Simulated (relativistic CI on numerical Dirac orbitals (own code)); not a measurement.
# Pu3+: q coefficients

These numbers are calculated, not measured: Dirac-Coulomb-Breit CI, orbitals from a KLI potential per configuration, valence Slater integrals scaled by 0.85, P86 correlation energy added to each configuration, derivatives by finite differences, QED left out (own radial code, finite nucleus).

Configuration list (outside the closed core [Rn]): 5f5, 5f4 7s, 5f3 7s2. The list is cut by size and lacks configurations that can hold low levels.

With x = (α/α₀)² − 1 an excitation energy changes as ω = ω₀ + qx; K = 2q/ω₀ is the relative enhancement. Terms are leading LS components, so labels can repeat.

Lowest level 5f5 6H°_5/2.

```tsv
Level	ω₀ (cm⁻¹)	q (cm⁻¹)
5f5 6H°_7/2	2915.3	3253
5f5 6H°_9/2	5697.1	5556
5f5 6F°_3/2	7259.8	2367
5f5 6F°_5/2	7370.5	1243
5f5 6F°_1/2	7467.6	3326
5f5 6H°_11/2	8199.3	6887
5f5 6F°_7/2	9975.6	4447
5f5 6H°_13/2	10399.2	7397
5f5 6H°_15/2	11992.6	5790
5f5 6F°_9/2	12746.8	6537
5f5 6F°_5/2	14457.3	3251
5f5 6F°_11/2	15399.9	7888
5f5 4M°_15/2	15606.0	2721
```

Correlation outside the listed configurations is missing or only estimated: errors of thousands of cm⁻¹ between configurations and terms are usual at this charge. Rates and lifetimes follow the computed energies and can be off by large factors. The fine structure of a lone outer electron comes out too small, for d and f at times inverted, and misplaced configurations move strength between like terms.

(1) Which transition from the lowest level has the largest |K|?

Answers

(1) 5f5 6H°_7/2 at 2915.3 cm⁻¹, K = 2.23.
